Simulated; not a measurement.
`COB(O)F` + `OC[NH][GeH3]` → `OB(F)[NH][GeH3]` + `COCO`  (formal exchange of groups at a B–O bond)

Calculated with an electronic-structure code (gas phase, PBE0-D4/def2-TZVP geometries, no zero-point term in ΔE). CCSD(T)/CBS adds triple-zeta CCSD(T) − MP2 to the extrapolated MP2 energy (def2 sets, frozen cores). This one scheme is used for every species. For Ge outer-core shells are correlated without core-valence functions, which leaves a few kJ/mol of doubt a bond. Scalar relativity is left out up to krypton. Each species was taken in one conformer, which may not be the lowest.

`COB(O)F`:

```xyz
9

C    -0.038    0.253   -1.338
O    -0.450    0.782   -0.094
B    -0.185    0.165    1.071
O     0.498   -1.010    1.141
F    -0.620    0.751    2.191
H    -0.921    0.075   -1.955
H     0.513   -0.682   -1.219
H     0.597    0.986   -1.838
H     0.607   -1.321    2.042
```

`OC[NH][GeH3]`:

Z-matrix (Å, degrees):
```
C
N 1 1.418
O 1 1.426 2 110.9
H 1 1.098 2 108.8 3 120.6
H 1 1.098 2 109.3 3 -121.3
Ge 2 1.850 1 117.8 3 -61.6
H 2 1.011 1 111.6 3 72.3
H 3 0.962 1 108.9 2 174.9
H 6 1.538 2 106.4 1 -165.6
H 6 1.536 2 105.5 1 -47.4
H 6 1.541 2 114.6 1 73.8
```

`OB(F)[NH][GeH3]`:

Cartesian coordinates in Å:
```
O -1.634 -0.289 -0.791
B -0.518 -1.057 -0.613
F -0.506 -2.319 -1.082
N 0.598 -0.528 0.051
Ge 0.711 1.182 0.740
H -2.335 -0.749 -1.257
H 1.401 -1.125 0.163
H -0.365 1.383 1.817
H 0.533 2.210 -0.385
H 2.115 1.292 1.355
```

`COCO`:

Cartesian coordinates in Å:
```
C -1.097 -0.697 -0.331
O 0.304 -0.660 -0.479
C 0.931 0.197 0.418
O 0.650 1.547 0.189
H -1.480 -1.405 -1.065
H -1.376 -1.039 0.675
H -1.547 0.285 -0.505
H 2.001 -0.016 0.324
H 0.600 0.002 1.445
H 1.013 1.784 -0.670
```

```json
{"species": "`COB(O)F`", "HF/def2-QZVPP energy (Eh)": "-314.37152"}
{"species": "`OC[NH][GeH3]`", "HF/def2-QZVPP energy (Eh)": "-2246.73560"}
{"species": "`OB(F)[NH][GeH3]`", "HF/def2-QZVPP energy (Eh)": "-2332.06176"}
{"species": "`COCO`", "HF/def2-QZVPP energy (Eh)": "-229.04467"}
```

Q: Work out ΔE.

A: ΔE = (-2332.06176) + (-229.04467) − (-314.37152) − (-2246.73560) = 0.00069 Eh = +1.8 kJ/mol. CCSD(T)/CBS gives +4.5 kJ/mol.

Largest T1 diagnostic among the species: 0.012.

Wall-clock times of runs on species here (9 to 11 atoms): CCSD(T)/def2-QZVPP single point, 31 s on one NVIDIA H100 GPU, with 2 threads; MP2/def2-QZVPP single point (3 runs), 21 to 39 s each on 2 to 4 threads; PBE0-D4/def2-TZVP relaxation (4 runs), 26 to 52 s each on 2 to 4 threads; PBE0-D4/def2-TZVP vibrational analysis, 2.7 min on 2 threads. They ran on various AMD EPYC and Arm Neoverse processors (where recorded). Some hosts and some GPUs were shared, and the program was a development build.
